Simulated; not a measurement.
Two structures, one formula

The two ends of one reaction step of C₂H₈MgO, closed shell (PBE0-D4/def2-TZVP).

A:

Mg1  (0.069, -0.239, 0.164)
C2  (0.999, 0.622, 1.848)
C3  (-0.618, -1.786, -1.091)
H4  (-0.325, 2.384, -0.696)
O5  (-0.501, 1.472, -0.941)
H6  (2.012, 0.981, 1.625)
H7  (0.448, 1.483, 2.247)
H8  (1.102, -0.086, 2.677)
H9  (-0.178, -1.741, -2.096)
H10  (-1.707, -1.764, -1.231)
H11  (-0.381, -2.782, -0.700)
H12  (-0.918, 1.456, -1.806)
(Å)

B:

```json
{"atom": "Mg1", "x (Å)": "-0.4687", "y (Å)": "0.2120", "z (Å)": "-0.9816"}
{"atom": "C2", "x (Å)": "0.7330", "y (Å)": "0.7626", "z (Å)": "1.5126"}
{"atom": "C3", "x (Å)": "-0.4413", "y (Å)": "-1.8620", "z (Å)": "-0.8833"}
{"atom": "H4", "x (Å)": "0.4251", "y (Å)": "1.5864", "z (Å)": "0.8594"}
{"atom": "O5", "x (Å)": "-0.5981", "y (Å)": "1.9767", "z (Å)": "-1.2858"}
{"atom": "H6", "x (Å)": "1.4962", "y (Å)": "0.1426", "z (Å)": "1.0378"}
{"atom": "H7", "x (Å)": "1.1572", "y (Å)": "1.1988", "z (Å)": "2.4164"}
{"atom": "H8", "x (Å)": "-0.1177", "y (Å)": "0.1401", "z (Å)": "1.7975"}
{"atom": "H9", "x (Å)": "-0.8602", "y (Å)": "-2.3272", "z (Å)": "-1.7809"}
{"atom": "H10", "x (Å)": "-1.0192", "y (Å)": "-2.2316", "z (Å)": "-0.0297"}
{"atom": "H11", "x (Å)": "0.5779", "y (Å)": "-2.2454", "z (Å)": "-0.7677"}
{"atom": "H12", "x (Å)": "-0.8842", "y (Å)": "2.6472", "z (Å)": "-1.8946"}
```

Basis: def2-TZVPP; cores frozen in the correlated methods. The outer core shell of Li, Na, Mg and K is correlated. The def2 sets are not built for correlating such inner shells, so the correlated values are less sure here. B3LYP uses VWN-RPA correlation.

**Question.** Which structure is lower at CCSD(T), and by how much? (An estimate is asked for; the value comes from the calculation.)

**Answer.** By the calculation: B, by 85.5 kJ/mol (electronic energy, against the other). By their contacts, A is C₂H₈MgO ([CH3][Mg]([CH3])[OH2]) and B is a complex of CH₄MgO ([CH3][Mg][OH]) + CH₄.

All methods give the same order:

```csv
method,E(B) − E(A) (kJ/mol)
SPW92,-79.8
PBE-D4,-86.9
BLYP-D4,-96.0
r2SCAN-D4,-90.8
B97M-V,-87.3
PBE0-D4,-84.3
B3LYP-D4,-93.2
r2SCAN0-D4,-87.6
BHLYP-D4,-91.2
CAM-B3LYP-D4,-92.7
wB97X-V,-89.8
wB97M-V,-86.6
B2PLYP,-92.7
PBE-QIDH,-85.5
RPA on PBE,-84.3
HF,-90.4
MP2,-90.4
CCSD,-86.3
CCSD(T),-85.5
```

T1 diagnostic: at most 0.010.

Labels in which every atom is bracketed show which atoms are joined, not bond orders.

For scale, one of the runs: CCSD(T)/def2-TZVPP, 237 basis functions, launched by `dft run in.yaml --threads 4 --pin off --events-out ev --progress --plain --max-ram 9574MiB`. Hardware: 4 CPU threads of an Intel Xeon Platinum 8375C, shared host. Wall time 74 s; peak host memory 4.9 GiB.
